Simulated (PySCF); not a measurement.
# CH8NPSi2

The system: CH8NPSi2, a carbene (divalent C1, bonded to 1 N + 1 P); neutral, singlet. The structure, one conformer, was relaxed in the gas phase by PBE0-D3(BJ)/def2-SVP. No frequency run checks that it is a minimum.

The strong deshielding of the divalent centre rests on a low-lying excitation, and density functionals tend to overstate it.

SMILES: [SiH3]N[C]P[SiH3]

Coordinates in Å:
```
C1      0.136   -0.928   -1.625
N2      1.196   -1.131   -0.857
Si3     1.837   -0.180    0.526
P4     -0.877    0.528   -1.405
Si5    -1.721    0.779    0.692
H6      1.765   -1.928   -1.148
H7      0.996   -0.402    1.735
H8      1.800    1.257    0.135
H9      3.227   -0.659    0.766
H10    -2.076    0.045   -1.991
H11    -1.888   -0.515    1.423
H12    -0.844    1.673    1.507
H13    -3.062    1.417    0.523
```

Shieldings: GIAO PBE0/pcSseg-1. Shifts are against computed references at the same level: C TMS (σ 184.4 ppm), H TMS (σ 31.27 ppm), Si TMS (σ 352.0 ppm). Core levels by delta-SCF with SCAN, pcX-2 on the ionised atom and pcseg-1 elsewhere, spin-free X2C (2p3/2 is the spin-free 2p value less a third of a first-order spin-orbit splitting); from the vacuum level, for chosen atoms.

(1) Give the shieldings and core levels atom by atom.

(2) Which of Si3, Si5 holds its core electrons tightest, and by how much against the loosest?

(3) By CAM-B3LYP/def2-SVPD (TDDFT singlets, Tamm-Dancoff triplets, ionisation by delta-SCF), where does absorption start, and what does vertical ionisation take?

Answers

(1) 
| atoms | bonded to | σ (ppm) | δ (ppm) | core level (eV) |
| --- | --- | --- | --- | --- |
| C1 | 1 N + 1 P | -280.1 | 464.5 | 1s 290.54 |
| N2 | 1 C + 1 Si + 1 H | 45.6 | - | 1s 405.70 |
| Si3 | 1 N + 3 H | 416.2 | -64.2 | 2p3/2 107.43 |
| P4 | 1 C + 1 Si + 1 H | 463.7 | - | 2p3/2 135.82 |
| Si5 | 1 P + 3 H | 440.7 | -88.7 | 2p3/2 106.55 |
| H6 | 1 N | 21.20 | 10.06 | - |
| H7 H8 H9 | 1 Si | 26.60 | 4.66 | - |
| H10 | 1 P | 25.27 | 5.99 | - |
| H11 H12 H13 | 1 Si | 27.12 | 4.14 | - |

Values are those of this one static structure, with the three H of a rotating XH3 group averaged; atoms that internal rotation interchanges would show their mean in an NMR spectrum.

The core-hole state of C1 is spin-contaminated (⟨S²⟩ 0.83 against 0.75 for a pure doublet), so that value and differences from it are less sure.

(2) Si3 (bonded to 1 N + 3 H), by 0.87 eV over Si5 (bonded to 1 P + 3 H).

(3) The first singlet with intensity lies at 4.33 eV (f 0.013); what lies below it is dark. The lowest singlet lies at 2.68 eV (f 0.001), the strongest of the first 6 at 5.72 eV (f 0.098), the lowest triplet at 1.64 eV; vertical ionisation takes 7.44 eV.

The 3 runs behind this took 3.9 min in all, one thread each of Arm Neoverse N1 on a shared host, launched as `OMP_NUM_THREADS=1 python cluster_run.py task.json out`.
